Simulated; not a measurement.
Someone proposes this structure and relaxes it. Si6, start arrangement: zigzag chain.

```xyz
6

Si    -0.5385     0.0000    -4.6847
Si     0.5385     0.0000    -2.8108
Si    -0.5385     0.0000    -0.9369
Si     0.5385     0.0000     0.9369
Si    -0.5385     0.0000     2.8108
Si     0.5385     0.0000     4.6847
```
Charge 0, spin multiplicity 1.

Calculation: PBE0-D3(BJ)/def2-TZVP, restricted as run.

After 20 energy evaluations the energy has fallen by 109.6 kcal/mol and the atoms rearrange to a network that is planar, 9 bonds (2 Si with 2 neighbours, 2 Si with 3 neighbours, 2 Si with 4 neighbours). Against the start: Newly counted as bonds: Si1–Si3 (3.75 → 2.21 Å), Si2–Si4 (3.75 → 2.43 Å), Si3–Si5 (3.75 → 2.43 Å), Si4–Si6 (3.75 → 2.21 Å). The end point (C2h): first-order saddle, 53i cm⁻¹. The lowest imaginary mode moves mainly Si2, Si5, Si6, Si1. The symmetry of the start probably held the run here.
Followed downhill from there, the structure relaxes by a further 0.46 kcal/mol and now the bonds are those of the previous point: three-dimensional, 9 bonds (2 Si with 2 neighbours, 2 Si with 3 neighbours, 2 Si with 4 neighbours) (now against before: another conformation, Si–Si–Si–Si torsions 12/13° against 0°). The end point (C2): minimum.

Final geometry:
Bonds (Å): Si1–Si2 2.328, Si1–Si3 2.216, Si2–Si3 2.427, Si2–Si4 2.386, Si3–Si4 2.373, Si3–Si5 2.386, Si4–Si5 2.427, Si4–Si6 2.216, Si5–Si6 2.328; angles (°): Si2–Si1–Si3 64.5, Si1–Si2–Si3 55.5, Si1–Si2–Si4 113.4, Si3–Si2–Si4 59.1, Si1–Si3–Si2 60.0, Si1–Si3–Si4 118.3, Si1–Si3–Si5 171.7, Si2–Si3–Si4 59.6, Si2–Si3–Si5 117.1, Si4–Si3–Si5 61.3, Si2–Si4–Si3 61.3, Si2–Si4–Si5 117.1, Si2–Si4–Si6 171.7, Si3–Si4–Si5 59.6, Si3–Si4–Si6 118.3, Si5–Si4–Si6 60.0, Si3–Si5–Si4 59.1, Si3–Si5–Si6 113.4, Si4–Si5–Si6 55.5, Si4–Si6–Si5 64.5.

The multiplicity was held at 1; other spin states were not compared, and one may lie lower. Bonds are judged by distance (1.2 times the sum of covalent radii, 1.32 for bridging hydrogen, 1.5 where pieces are held stiffly; atoms across a flat four-ring of two O, N, S or halogen bridges, and doubly bridged s-block atoms, are not joined).
